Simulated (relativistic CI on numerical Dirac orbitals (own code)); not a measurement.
Rg VIII: sensitivity of the levels to the model

Base calculation: Dirac-Coulomb-Breit CI, separate exchange-only KLI orbitals for each configuration, QED by a radiative potential, unscaled Slater integrals.

CI space (outside the closed core [Xe] 4f14 5d10 5f14 6s2): 6p⁶6d⁴, 6p⁶6d³7s, 6p⁶6d³6f, 6p⁶6d²7s7p, 6p⁶6d³7p, 6p⁵6d⁵, 6p⁶6d²6f7s, 6p⁶6d³6g, 6p⁶6d³7d, 6p⁶6d³8s, 6p⁶6d³8p, 6p⁶6d²7s², 6p⁶6d6f7s², 6p⁶6d7s²7p, 6p⁶6d6g7s², 6p⁶6d7s²7d, 6p⁶6d²7p², 6p⁶6d7s7p², 6p⁶6d6f7p², 6p⁶6d7p³, 6p⁶6d6g7p², 6p⁶6d7p²7d. Double excitations out of closed p, d and f shells are left out; levels of such configurations are missing from the list, as are those of other unlisted configurations, and high levels can miss mixing partners.

Variants: (1) configuration mixing switched off. Shifts of the energy above 6p⁶6d⁴ ³P0, in cm⁻¹, for the lowest level and the first level of each name with at least 55 % of one term (blank where a level changes its place among those of its configuration and J or its character, or is not in the variant):

```csv
Level,Base,Δ(1)
6p⁶6d⁴ ³P0,0.0,0.0
6p⁶6d⁴ ⁵D1,21172.2,-775.6
6p⁶6d⁴ ⁵D2,32289.3,-861.1
6p⁶6d⁴ ⁵D0,52166.7,-430.9
6p⁶6d⁴ ³H5,63074.4,-1218.2
6p⁶6d⁴ ³H6,66887.5,-1437.4
6p⁶6d⁴ ³G4,70525.3,-622.2
6p⁶6d⁴ ³G5,94333.4,-245.3
6p⁶6d⁴ ¹I6,96950.9,-1325.3
6p⁶6d³7s ⁵F3,117161.3,-2288.6
6p⁶6d⁴ ¹G4,117879.0,+2862.7
6p⁶6d³7s ⁵P1,126850.9,-2569.8
6p⁶6d³7s ³G3,138863.0,-2944.2
6p⁶6d³7s ³P0,143623.3,-2764.7
6p⁶6d³7s ⁵P3,145562.0,-1803.8
6p⁶6d³7s ³H6,166956.2,-1818.3
6p⁶6d³7s ³D3,174715.3,
```

At this charge configurations can still be misplaced by up to about 7 % of their energy. Terms inside the open d or f shell come out 10 to 20 % too wide with unscaled integrals. Levels and lines within the n = 5 or 6 shells can be off by up to 10 % or somewhat more, and those that change n by about 2 %, since core polarisation is missing.

Ionisation energy from the two ground configurations alone: base 99.89 eV.

LS names give the leading component of a level, which can be under half, so a name can repeat, a term be missing and a line seem to break the LS rules.

Timing: two timed runs behind this needed 3.6 s of wall time each, on one thread of Arm Neoverse V2. The hosts were shared, so the times are rough.
